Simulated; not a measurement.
Input and output for C2H5BOSi.

```yaml
crystal:
  periodic: [false, false, false]
  atoms:
    - {symbol: B, position_ang: [-1.095816, 0.552497, -1.080659]}
    - {symbol: C, position_ang: [0.126553, 0.367213, -0.213378]}
    - {symbol: C, position_ang: [1.149381, 1.171010, -0.413035]}
    - {symbol: Si, position_ang: [0.201884, -1.067317, 1.059624]}
    - {symbol: O, position_ang: [2.074304, 1.833148, -0.594462]}
    - {symbol: H, position_ang: [-2.052267, -0.087978, -1.000928]}
    - {symbol: H, position_ang: [-1.047891, 1.448481, -1.911616]}
    - {symbol: H, position_ang: [-0.851742, -0.814828, 2.065469]}
    - {symbol: H, position_ang: [1.573098, -0.937872, 1.750136]}
    - {symbol: H, position_ang: [0.009115, -2.349559, 0.441727]}
basis:
  gaussian: {orbitals: cc-pVTZ}
hamiltonian: {xc: {name: r2SCAN}, dispersion: d3bj}
output: {forces: true}
```

```sh
$ dft run in.yaml --threads 2 --pin off --events-out ev --progress --plain --max-ram 4352MiB
```

Output, abridged:

```
Warning: the engine holds no damping parameters fitted to this dispersion correction and functional, so the run takes those fitted to r2scan beside the three-body term, which d3bj leaves out (hamiltonian.dispersion, under Limitations)
Functional definition: r2SCAN
1282 factors; their error is unknown
mean field evaluation 1: about -12747.8164 eV, gradient 5.4e1 eV
mean field evaluation 2: about -12740.8057 eV, gradient 7.1e1 eV
mean field evaluation 4: about -12753.9210 eV, gradient 1.1e1 eV
mean field evaluation 8: about -12754.1692 eV, gradient 2.8e-1 eV
mean field evaluation 16: about -12754.1265 eV, gradient 4.7e-4 eV
mean field -12754.12647429 eV, -468.7055028728 hartree, gradient 7.7e-6 eV, S^2 0.000000; 0 other end points of the search recorded, 0 dependent functions left out
reference -12754.12648677 eV, -468.7055033312 hartree; 22, 22 occupied and 202, 202 virtual orbitals, 1282 factors
Total energy: -12754.18796822 eV, -468.7077627329 hartree
Atom 0 at    -1.095816     0.552497    -1.080659 Å, force     0.914226     1.479607    -0.798442 eV/Å
Atom 1 at     0.126553     0.367213    -0.213378 Å, force    -0.388932    -0.935719     0.483359 eV/Å
Atom 2 at     1.149381     1.171010    -0.413035 Å, force     0.054843    -0.479637     0.032217 eV/Å
Atom 3 at     0.201884    -1.067317     1.059624 Å, force     1.088198     1.915231     0.480209 eV/Å
Atom 4 at     2.074304     1.833148    -0.594462 Å, force     0.129064     0.323960    -0.003678 eV/Å
Atom 5 at    -2.052267    -0.087978    -1.000928 Å, force    -0.717493    -0.715650     0.222805 eV/Å
Atom 6 at    -1.047891     1.448481    -1.911616 Å, force    -0.168507    -0.418705     0.337841 eV/Å
Atom 7 at    -0.851742    -0.814828     2.065469 Å, force    -0.111916    -0.081959     0.062880 eV/Å
Atom 8 at     1.573098    -0.937872     1.750136 Å, force    -0.732787    -0.306316    -0.348002 eV/Å
Atom 9 at     0.009115    -2.349559     0.441727 Å, force    -0.066697    -0.780812    -0.469188 eV/Å
Dipole moment:     0.020983    -0.198808     0.144173 e Å
```

It took 3.5 s on 2 threads of an INTEL XEON PLATINUM 8581C on a shared host, with 0.3 GiB of host memory at the peak.

Hardware used for the timed runs behind this: 2 threads of Intel Xeon Platinum 8581C. The machines were shared with other jobs. The program was a development build.
